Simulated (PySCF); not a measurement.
BaCl$_{2}$, charge +1, doublet, at a GFN2-xTB geometry (such geometries of metal compounds can be far from the true shape) (a state made from the parent by changing its charge; the spin is typed, not shown lowest) (core potentials on Ba).

The PySCF input:
```python
from pyscf import gto, scf, dft

mol = gto.M(
    atom='''
Ba    0.44228430    0.52411127    0.57675849
Cl    0.23375230   -0.64466575   -1.88645350
Cl   -1.69068882   -1.08181843   -0.01345681
''',
    basis='def2-svp',
    ecp={'Ba': 'def2-svp'},
    charge=1,
    spin=1,
    verbose=4,
)

mf = dft.ROKS(mol)
mf.xc = 'lda,vwn'
mf.kernel()
mf.analyze()
```

Question: What total energy does SVWN5/def2-SVP (PySCF) give?

Answer: -942.3913 Eh

Question: What nuclear repulsion energy does SVWN5/def2-SVP give?

Answer: 122.0076 Eh

Question: Give the number of basis functions at the level SVWN5/def2-SVP.

Answer: 59

These values belong to the state on which the SCF converged, which isn't shown to be the lowest.
